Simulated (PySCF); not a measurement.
PySCF input (M06-2X/def2-TZVPD):

```python
from pyscf import gto, scf, dft

mol = gto.M(
    atom='''
    C    -2.26223709   -0.10724821   -0.05405423
    C    -0.77427014   -0.15619781    0.09161600
    C    -0.02846144   -0.97415679    0.89580600
    C     1.38504663   -0.75285681    0.78739689
    C     1.82344582    0.23121678   -0.08984316
    S     0.34607524    0.86923333   -0.77764906
    H    -2.67690430    0.87302419    0.21154013
    H    -2.73589117   -0.84876885    0.59727969
    H    -2.58962956   -0.31703641   -1.07983506
    H    -0.48139608   -1.71704952    1.54980464
    H     2.08547466   -1.34244566    1.37806655
    ''',
    basis='def2-tzvpd',
    charge=-1,
    spin=0,
    verbose=4,
)

mf = dft.RKS(mol, xc='m062x').density_fit(auxbasis='def2-universal-jkfit')
mf.grids.level = 4
mf.conv_tol = 1e-9
mf.max_cycle = 100
mf.max_memory = 1500
mf.kernel()
if not mf.converged:
    mf = mf.newton()
    mf.kernel(mf.make_rdm1())
mf.analyze()
```

Output:

```
PySCF version 2.14.0

[INPUT] verbose = 4
[INPUT] num. atoms = 11
[INPUT] num. electrons = 52
[INPUT] charge = -1
[INPUT] spin (= nelec alpha-beta = 2S) = 0
[INPUT] symmetry False subgroup None
[INPUT] Mole.unit = angstrom
[INPUT] Symbol           X                Y                Z      unit          X                Y                Z       unit  Magmom
[INPUT]  1 C     -2.262237090000  -0.107248210000  -0.054054230000 AA   -4.275008528933  -0.202669744250  -0.102147690574 Bohr   0.0
[INPUT]  2 C     -0.774270140000  -0.156197810000   0.091616000000 AA   -1.463158511029  -0.295171082157   0.173129148628 Bohr   0.0
[INPUT]  3 C     -0.028461440000  -0.974156790000   0.895806000000 AA   -0.053784326711  -1.840889535485   1.692828000742 Bohr   0.0
[INPUT]  4 C      1.385046630000  -0.752856810000   0.787396890000 AA    2.617358800452  -1.422693181914   1.487964473434 Bohr   0.0
[INPUT]  5 C      1.823445820000   0.231216780000  -0.089843160000 AA    3.445813202783   0.436936389604  -0.169778966565 Bohr   0.0
[INPUT]  6 S      0.346075240000   0.869233330000  -0.777649060000 AA    0.653987422093   1.642612932044  -1.469543744425 Bohr   0.0
[INPUT]  7 H     -2.676904300000   0.873024190000   0.211540130000 AA   -5.058615988671   1.649776619220   0.399752910055 Bohr   0.0
[INPUT]  8 H     -2.735891170000  -0.848768850000   0.597279690000 AA   -5.170085017916  -1.603940669562   1.128695033865 Bohr   0.0
[INPUT]  9 H     -2.589629560000  -0.317036410000  -1.079835060000 AA   -4.893690632478  -0.599111986415  -2.040592523103 Bohr   0.0
[INPUT] 10 H     -0.481396080000  -1.717049520000   1.549804640000 AA   -0.909706748639  -3.244753335116   2.928706316180 Bohr   0.0
[INPUT] 11 H      2.085474660000  -1.342445660000   1.378066550000 AA    3.940975947120  -2.536854634511   2.604168360924 Bohr   0.0

nuclear repulsion = 260.245658680936
number of shells = 106
number of NR pGTOs = 387
number of NR cGTOs = 276
basis = def2-tzvpd
ecp = {}

******** <class 'pyscf.df.df_jk.DFRKS'> ********
method = DFRKS
initial guess = minao
damping factor = 0
level_shift factor = 0
DIIS = <class 'pyscf.scf.diis.CDIIS'>
diis_start_cycle = 1
diis_space = 8
diis_damp = 0
SCF conv_tol = 1e-09
SCF conv_tol_grad = None
SCF max_cycles = 100
direct_scf = False
XC library pyscf.dft.libxc version 7.1.2
    S. Lehtola, C. Steigemann, M. J. T. Oliveira, and M. A. L. Marques,  SoftwareX 7, 1–5 (2018)
XC functionals = m062x
    Y. Zhao and D. G. Truhlar,  Theor. Chem. Acc. 120, 215 (2008)
    Y. Zhao and D. G. Truhlar,  Theor. Chem. Acc. 120, 215 (2008)
radial grids:
    Treutler-Ahlrichs [JCP 102, 346 (1995); DOI:10.1063/1.469408] (M4) radial grids

becke partition: Becke, JCP 88, 2547 (1988); DOI:10.1063/1.454033
pruning grids: <function nwchem_prune>
grids dens level: 4
symmetrized grids: False
atomic radii adjust function: <function treutler_atomic_radii_adjust>
small_rho_cutoff = 0
Set gradient conv threshold to 3.16228e-05
Initial guess from minao.
tot grids = 250272
******** <class 'pyscf.df.df.DF'> ********
[...]
cycle= 12 E= -591.68008954848  delta_E= -1.61e-10  |g|= 4.19e-06  |ddm|= 0.000131
  HOMO = -0.0638578875256291  LUMO = 0.124437143403924  gap/eV = 5.12377
Extra cycle  E= -591.68008954849  delta_E= -1.02e-11  |g|= 2.78e-06  |ddm|= 7.4e-05
converged SCF energy = -591.68008954849
**** SCF Summaries ****
Total Energy =                        -591.680089548489832
Nuclear Repulsion Energy =             260.245658680935719
One-electron Energy =                -1336.019300740672179
Two-electron Energy =                  484.093552511246685
Two-electron Coulomb Energy =          538.881961289738342
DFT Exchange-Correlation Energy =      -54.788408778491650
HOMO-LUMO gap [eV] =                     5.123768772271906
**** MO energy ****
MO #1   energy= -89.7180923306105  occ= 2
MO #2   energy= -10.3983909901241  occ= 2
MO #3   energy= -10.3790438698433  occ= 2
MO #4   energy= -10.3565479157079  occ= 2
MO #5   energy= -10.3311229980803  occ= 2
MO #6   energy= -10.3251449489404  occ= 2
MO #7   energy= -8.07554292256009  occ= 2
MO #8   energy= -5.99487831000096  occ= 2
MO #9   energy= -5.99231024661872  occ= 2
MO #10  energy= -5.99185141721977  occ= 2
MO #11  energy= -0.773250655970621 occ= 2
MO #12  energy= -0.680506112765382 occ= 2
MO #13  energy= -0.611489978369629 occ= 2
MO #14  energy= -0.567524855451289 occ= 2
MO #15  energy= -0.417031735156965 occ= 2
MO #16  energy= -0.407262825689863 occ= 2
MO #17  energy= -0.363983708066683 occ= 2
MO #18  energy= -0.343274545998742 occ= 2
MO #19  energy= -0.324721922972881 occ= 2
MO #20  energy= -0.260128330308849 occ= 2
MO #21  energy= -0.234783616429914 occ= 2
MO #22  energy= -0.23420154970738  occ= 2
MO #23  energy= -0.176185134388252 occ= 2
MO #24  energy= -0.106586589306115 occ= 2
MO #25  energy= -0.0755998458961711 occ= 2
MO #26  energy= -0.0638578875256291 occ= 2
MO #27  energy= 0.124437143403924  occ= 0
MO #28  energy= 0.136460810789906  occ= 0
MO #29  energy= 0.154662493271016  occ= 0
MO #30  energy= 0.164139685699789  occ= 0
MO #31  energy= 0.168879448147304  occ= 0
MO #32  energy= 0.181810502974517  occ= 0
MO #33  energy= 0.19583155858048   occ= 0
MO #34  energy= 0.211295689600614  occ= 0
MO #35  energy= 0.226673815640082  occ= 0
MO #36  energy= 0.235322411823052  occ= 0
MO #37  energy= 0.24476118158405   occ= 0
MO #38  energy= 0.24931360906347   occ= 0
MO #39  energy= 0.258506731386443  occ= 0
MO #40  energy= 0.266091847518786  occ= 0
MO #41  energy= 0.281920210349924  occ= 0
MO #42  energy= 0.285296684632553  occ= 0
MO #43  energy= 0.308088180133287  occ= 0
MO #44  energy= 0.311235706075358  occ= 0
MO #45  energy= 0.324913699859861  occ= 0
MO #46  energy= 0.327997812733073  occ= 0
MO #47  energy= 0.332211445735304  occ= 0
MO #48  energy= 0.335216147097942  occ= 0
MO #49  energy= 0.350900474079331  occ= 0
MO #50  energy= 0.361190472836341  occ= 0
MO #51  energy= 0.367517181932996  occ= 0
MO #52  energy= 0.374524026267283  occ= 0
MO #53  energy= 0.378597762243972  occ= 0
MO #54  energy= 0.387082722491334  occ= 0
MO #55  energy= 0.391530875370305  occ= 0
MO #56  energy= 0.397067810434359  occ= 0
MO #57  energy= 0.411086625554979  occ= 0
MO #58  energy= 0.416696196949457  occ= 0
MO #59  energy= 0.419949096390136  occ= 0
MO #60  energy= 0.43077096782541   occ= 0
MO #61  energy= 0.433360132288833  occ= 0
MO #62  energy= 0.438858990908052  occ= 0
MO #63  energy= 0.442532884961721  occ= 0
MO #64  energy= 0.44936918383      occ= 0
MO #65  energy= 0.455911045793195  occ= 0
MO #66  energy= 0.469474011888485  occ= 0
MO #67  energy= 0.478644383656042  occ= 0
MO #68  energy= 0.489488046470363  occ= 0
MO #69  energy= 0.491189767802112  occ= 0
MO #70  energy= 0.502501083914912  occ= 0
MO #71  energy= 0.504500896682923  occ= 0
MO #72  energy= 0.514429007659437  occ= 0
MO #73  energy= 0.517400079355319  occ= 0
MO #74  energy= 0.517702910760839  occ= 0
MO #75  energy= 0.528948984269284  occ= 0
MO #76  energy= 0.535492981417204  occ= 0
MO #77  energy= 0.540445949318205  occ= 0
MO #78  energy= 0.553270582614557  occ= 0
MO #79  energy= 0.557833959912235  occ= 0
MO #80  energy= 0.570850707744094  occ= 0
MO #81  energy= 0.576068713324541  occ= 0
MO #82  energy= 0.582646298289043  occ= 0
MO #83  energy= 0.58846749071361   occ= 0
MO #84  energy= 0.60241534007072   occ= 0
MO #85  energy= 0.621665482595085  occ= 0
MO #86  energy= 0.62836455135842   occ= 0
MO #87  energy= 0.629450343356621  occ= 0
MO #88  energy= 0.636219539222551  occ= 0
MO #89  energy= 0.656099230314501  occ= 0
MO #90  energy= 0.664086615705522  occ= 0
MO #91  energy= 0.666310869594728  occ= 0
MO #92  energy= 0.692580091843906  occ= 0
MO #93  energy= 0.69430311928813   occ= 0
MO #94  energy= 0.702843840572648  occ= 0
MO #95  energy= 0.714163362407816  occ= 0
MO #96  energy= 0.72906290290899   occ= 0
MO #97  energy= 0.747633324215447  occ= 0
MO #98  energy= 0.748726489886365  occ= 0
MO #99  energy= 0.772559204277745  occ= 0
MO #100 energy= 0.778420048650399  occ= 0
MO #101 energy= 0.807053272222075  occ= 0
MO #102 energy= 0.810515044612862  occ= 0
MO #103 energy= 0.814232657999799  occ= 0
MO #104 energy= 0.819081154156859  occ= 0
MO #105 energy= 0.823069962731067  occ= 0
MO #106 energy= 0.833790603359763  occ= 0
MO #107 energy= 0.845646027020947  occ= 0
```
